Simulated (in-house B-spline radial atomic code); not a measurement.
Whole-atom quantities along the 23-electron series, configuration [Ar] 3d5. Breit and QED terms are first order and not part of the total energy; the density at the nucleus is averaged over the nuclear charge. Computed with a B-spline radial code for spherical atoms: Dirac-Hartree-Fock, average of the configuration, finite nuclei.

```
  ion    Z  E/Z² (Eh)  Σ<r²> (bohr²)  n(0)/Z³ (bohr⁻³)  Lamb diamagnetic shielding (ppm)  repulsion over attraction  Breit energy (eV)  self-energy (eV)  vacuum polarisation (eV)  Dirac less non-relativistic energy (Eh)
Pb59+   82     -2.611        0.42354            4.4482                           8777.54                   0.052732             590.47            566.28                   -114.97                                 -1344.86
Bi60+   83    -2.6209         0.4106            4.6419                            8937.3                   0.051988             615.29            594.55                   -122.53                                 -1421.53
Po61+   84    -2.6309        0.39818            4.8379                            9099.6                   0.051257              640.9            624.05                   -130.55                                 -1501.77
At62+   85    -2.6409        0.38626            5.0722                           9264.83                   0.050538             667.33            654.83                   -139.12                                 -1585.92
Rn63+   86     -2.651        0.37482            5.2413                           9432.28                   0.049833             694.55            686.93                   -148.06                                 -1673.58
Fr64+   87    -2.6612        0.36383            5.4874                            9603.2                   0.049138             722.66            720.44                   -157.71                                 -1765.66
Ra65+   88    -2.6716        0.35326            5.7369                           9777.13                   0.048453             751.66            755.44                   -167.94                                 -1861.94
Ac66+   89     -2.682        0.34309            6.0435                           9954.67                   0.047777             781.58               792                   -178.93                                  -1962.9
Th67+   90    -2.6926        0.33331            6.2729                           10134.8                   0.047116             812.38            830.16                   -190.38                                 -2067.92
Pa68+   91    -2.7033        0.32389            6.6383                           10319.5                   0.046458             844.22            870.06                   -202.89                                 -2178.49
 U69+   92    -2.7141        0.31482            6.8664                           10506.4                   0.045817             876.95            911.73                   -215.76                                 -2293.08
Np70+   93    -2.7251        0.30607            7.2973                           10699.1                   0.045176             910.83            955.37                   -230.01                                 -2414.09
Pu71+   94          ?              ?                 ?                                 ?                          ?                  ?                 ?                         ?                                        ?
Am72+   95          ?              ?                 ?                                 ?                          ?                  ?                 ?                         ?                                        ?
Cm73+   96     -2.759        0.28166            8.4392                           11299.5                   0.043315            1018.76           1098.62                   -277.68                                 -2808.91
Bk74+   97    -2.7707        0.27409            8.8912                             11509                   0.042709            1057.03           1150.76                   -295.79                                 -2952.71
Cf75+   98    -2.7825        0.26677            9.3438                           11723.2                    0.04211            1096.49            1205.2                   -315.01                                 -3102.76
Es76+   99    -2.7946         0.2597            9.8487                           11942.9                   0.041517            1137.22           1262.09                   -335.61                                 -3259.72
Fm77+  100    -2.8068        0.25286            10.354                           12167.6                   0.040932            1179.21           1321.57                   -357.48                                 -3423.48
Md78+  101    -2.8193        0.24625            10.926                           12398.5                   0.040351            1222.57           1383.83                   -380.98                                 -3594.83
No79+  102     -2.832        0.23985            11.538                           12635.6                   0.039776            1267.33           1449.04                    -406.1                                  -3773.9
Lr80+  103     -2.845        0.23366             12.13                           12878.3                   0.039208            1313.48           1517.39                   -432.69                                  -3960.5
Rf81+  104    -2.8582        0.22767            12.825                           13128.6                   0.038643            1361.19           1589.17                   -461.42                                 -4155.98
Db82+  105          ?              ?                 ?                                 ?                          ?                  ?                 ?                         ?                                        ?
Sg83+  106    -2.8855        0.21624            14.366                           13651.2                   0.037526            1461.39           1744.18                   -525.14                                  -4573.8
```

Q: Fill in the row of Pu71+.

A: E/Z² (Eh): -2.7362; Σ<r²> (bohr²): 0.29765; n(0)/Z³ (bohr⁻³): 7.5566; Lamb diamagnetic shielding (ppm): 10893.9; repulsion over attraction: 0.044552; Breit energy (eV): 945.63; self-energy (eV): 1000.98; vacuum polarisation (eV): -244.59; Dirac less non-relativistic energy (Eh): -2539.26.

Q: Fill in the row of Am72+.

A: E/Z² (Eh): -2.7475; Σ<r²> (bohr²): 0.28951; n(0)/Z³ (bohr⁻³): 7.941; Lamb diamagnetic shielding (ppm): 11094; repulsion over attraction: 0.043932; Breit energy (eV): 981.59; self-energy (eV): 1048.71; vacuum polarisation (eV): -260.46; Dirac less non-relativistic energy (Eh): -2670.8.

Q: Fill in the row of Db82+.

A: E/Z² (Eh): -2.8717; Σ<r²> (bohr²): 0.22186; n(0)/Z³ (bohr⁻³): 13.569; Lamb diamagnetic shielding (ppm): 13386.1; repulsion over attraction: 0.038082; Breit energy (eV): 1410.47; self-energy (eV): 1664.66; vacuum polarisation (eV): -492.18; Dirac less non-relativistic energy (Eh): -4360.28.

Q: With what power of Z does the column «Breit energy (eV)» change over this range?

A: A fit of the logarithm of its size against log Z from Z = 82 to 106 has slope 3.52.

Time and hardware: 50 timed runs behind this took 0.03 to 2.3 s of wall time each (median 0.22 s), on one thread (processor not recorded).
